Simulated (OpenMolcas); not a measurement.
## Pa4+: ligand-field states by method

Pa4+ with 7 ligands (chloride) in pentagonal bipyramidal coordination (D5h) at 2.85 Å. A charge of +0.429 e stands 2.6 Å behind each ligand. Ligand basis ANO-RCC-VDZP.
```
Pa    0.0000    0.0000    0.0000
Cl    2.8500    0.0000    0.0000
Cl    0.8807    2.7105    0.0000
Cl   -2.3057    1.6752    0.0000
Cl   -2.3057   -1.6752    0.0000
Cl    0.8807   -2.7105    0.0000
Cl    0.0000    0.0000    2.8500
Cl    0.0000    0.0000   -2.8500
```

```json
{
 "Program": "OpenMolcas 26.06",
 "Basis": "ANO-RCC-VTZP [9s8p6d4f2g1h]",
 "Scalar Hamiltonian": "DKH2, point nucleus",
 "Active space": "1 electron in 7 orbitals (5f)",
 "State averaging": "2S+1 = 2 odd, 7 roots",
 "Spin-orbit coupling": "RASSI with atomic mean-field integrals over the reference wave functions"
}
```

I. CASSCF
II. SS-CASPT2, IPEA 0.25 Eh, imaginary shift 0.1 Eh (closed shells correlated: 6s 6p and the ligand valence shells)

Spin-free states in cm-1, each column counted from its own energy of the first state listed:

| State | Degeneracy | I | II |
| --- | --- | --- | --- |
| 2S+1 = 2 | 2 | 0 | 0 |
| 2S+1 = 2 | 2 | 748 | 680 |
| 2S+1 = 2 | 1 | 1572 | 1740 |
| 2S+1 = 2 | 2 | 1636 | 1630 |

From I to II, I's first state of the same spin (2S+1 = 2) moves from 748 to 680 cm-1, by about -69 cm-1.

With spin-orbit coupling the lowest J multiplet is 1153 (I), 1164 (II) cm-1 wide, a factor of 1.01 from I to II.

χT at 300 K: I 0.42, II 0.42 cm3 K/mol.

Over all roots computed the reference weight is 0.63 in II; a low but even weight reflects the number of correlated electrons. Splittings of an f shell from a small cluster at a set distance can be off by tens of per cent, mostly too small (holds for II). The distance lies 4 % over the 2.73 Å that this model takes as the normal distance (a Shannon-type radius plus a fixed donor radius); by an R⁻⁵ law this alone changes a d-shell field by about -19 %. No measured value stands beside these numbers; the geometry is a model, was not optimised and need not be the one that this ion takes.

A state without a sure symmetry label is named by its multiplicity alone.

Of two timed runs behind this (inputs of 8 atoms), the shorter took 5.1 min of wall time and the longer 11 min, on one thread of Arm Neoverse V1. Launch command: `OMP_NUM_THREADS=1 MOLCAS_MEM=2457 MOLCAS_PROJECT=a pymolcas a.inp > a.log`. The hosts were shared with other jobs.
